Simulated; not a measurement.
PBE exchange is replaced step by step with exact exchange (0 % is PBE, 25 % PBE0; no dispersion term), basis def2-SVP. System: Ni(bpy)I2 (C₁₀H₈I₂N₂Ni). Total charge 0; singlet. Geometry: PBE-D4/def2-SVP, each spin state at its own.

Geometry of the singlet:

| atom | x (Å) | y (Å) | z (Å) |
| --- | --- | --- | --- |
| Ni1 | -0.296 | 1.990 | -0.939 |
| N2 | -0.931 | 1.025 | 0.587 |
| C3 | -1.895 | 1.420 | 1.453 |
| C4 | -2.387 | 0.590 | 2.462 |
| C5 | -1.868 | -0.708 | 2.602 |
| C6 | -0.880 | -1.127 | 1.706 |
| C7 | -0.436 | -0.249 | 0.704 |
| C8 | 0.560 | -0.580 | -0.312 |
| C9 | 1.311 | -1.767 | -0.340 |
| C10 | 2.264 | -1.956 | -1.344 |
| C11 | 2.438 | -0.940 | -2.298 |
| C12 | 1.652 | 0.211 | -2.224 |
| N13 | 0.719 | 0.398 | -1.260 |
| H14 | -2.246 | 2.456 | 1.322 |
| H15 | -3.169 | 0.971 | 3.134 |
| H16 | -2.232 | -1.383 | 3.390 |
| H17 | -0.458 | -2.139 | 1.772 |
| H18 | 1.153 | -2.531 | 0.434 |
| H19 | 2.865 | -2.877 | -1.379 |
| H20 | 3.177 | -1.032 | -3.106 |
| H21 | 1.727 | 1.022 | -2.966 |
| I22 | -0.081 | 2.934 | -3.259 |
| I23 | -0.987 | 4.271 | -0.139 |

In the def2 sets I takes a core potential; there is no spin–orbit coupling. The restricted singlet is unstable towards broken spin symmetry in Hartree–Fock (as tested in another run); at PBE with 5 % exact exchange/def2-SVP, PBE with 10 % exact exchange/def2-SVP, PBE with 15 % exact exchange/def2-SVP, PBE with 35 % exact exchange/def2-SVP and others this wasn't settled.

```json
{"exact exchange (%)": "5", "HOMO (eV)": "-4.74", "LUMO (eV)": "-3.40", "gap (eV)": "1.34", "triplet − singlet (kJ/mol)": "-13.5"}
{"exact exchange (%)": "10", "HOMO (eV)": "-4.92", "LUMO (eV)": "-3.31", "gap (eV)": "1.60", "triplet − singlet (kJ/mol)": "-28.5"}
{"exact exchange (%)": "15", "HOMO (eV)": "-5.05", "LUMO (eV)": "-3.23", "gap (eV)": "1.83", "triplet − singlet (kJ/mol)": "-44.4"}
{"exact exchange (%)": "35", "HOMO (eV)": "-5.65", "LUMO (eV)": "-2.86", "gap (eV)": "2.79", "triplet − singlet (kJ/mol)": "-111.2"}
```

Question: Estimate the row for 50 %.

Answer: 
```json
{"exact exchange (%)": "50", "HOMO (eV)": "-6.16", "LUMO (eV)": "-2.54", "gap (eV)": "3.63", "triplet − singlet (kJ/mol)": "-158.5"}
```

Time and hardware: 10 timed runs behind this (inputs of 23 atoms) took 4.3 to 8 s of wall time each (median 6.5 s), on one NVIDIA H100 GPU, with 2 threads of AMD EPYC 7R13. Launch command: `dft run in.yaml --threads 2 --pin off --events-out ev --progress --plain --max-ram 22528MiB --backend cuda --devices 0, --max-vram 18GiB`. The hosts and some GPUs were shared, so the times are rough. The program was a development build.
